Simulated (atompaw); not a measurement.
Md (Z = 101): PAW (atompaw) pseudisation with PBEsol, scalar-relativistic reference atom.

| Quantity | Value |
| --- | --- |
| Element | mendelevium (Md) |
| Generator | atompaw 4.2.0.5 |
| Type | PAW |
| Functional | PBEsol |
| Relativity | scalar-relativistic |
| Frozen core | [Xe] 4f14 5d10 |
| Valence charge | 23 |
| Reference configuration | 5f13 6s2 6p6 6d0 7s0.5 7p0 (charge +1.5) |
| Partial waves | 6s (bound): rc 1.75 bohr; 7s (bound): rc 3.00 bohr; 6p (bound): rc 2.65 bohr; 7p (bound, empty): rc 3.00 bohr; 6d (bound, empty): rc 3.00 bohr; 6d channel at -0.3 Ry: rc 3.00 bohr; 5f (bound): rc 1.05 bohr; 5f channel at -0.8 Ry: rc 1.05 bohr |
| Local potential | troulliermartins scheme with l = 4 at 0 Ry, radius 2.70 bohr |
| Core correction | smooth core density matched at 2.80 bohr |
| Augmentation charge | gaussian compensation charge, radius 2.54 bohr; PAW radius 3.00 bohr; waves and projectors: custom rrkj vanderbiltortho |

Poles of the logarithmic derivatives, all-electron (AE) and pseudo (PS). s: poles at -5.3, 1.0 (AE) and -5.3, 0.9, 4.0 (PS) Ry. p: poles at -2.5, 2.9 (AE) and -2.5, 1.9 (PS) Ry. d: poles at 0.1 (AE) and 0.1, 4.8 (PS) Ry. f: poles at -1.2, 3.0 (AE) and -1.2, 3.0 (PS) Ry. Test radius 3.01 bohr.

* Cutoffs needed: 200 Ry and 300 Ry (the cutoffs (Ry, on a coarse ladder) from which the occupation-weighted sum of valence levels, in a spherical-Bessel basis at the reference potential, stays within 10 and 1 mRy of its value at 400 Ry)
* Ghost test: no extra level below or beside the all-electron valence levels (s, p, d, f tested) (spherical-Bessel basis up to 400 Ry, 20 bohr box)
* Lowest eigenvalue of the overlap operator: 0.30 (s channel)
* Overlap eigenvalues printed by atompaw (projector basis): 0.156, 0.379, 0.822, 1.22, 9.65, 509, 747, 4.22e+03
* Share of each valence orbital outside the PAW sphere: 6s 0 %, 7s 57 %, 6p 2 %, 7p 88 %, 6d 36 %, 5f 1 %

The atompaw run behind this took 13 s of wall time on one thread (processor not recorded).
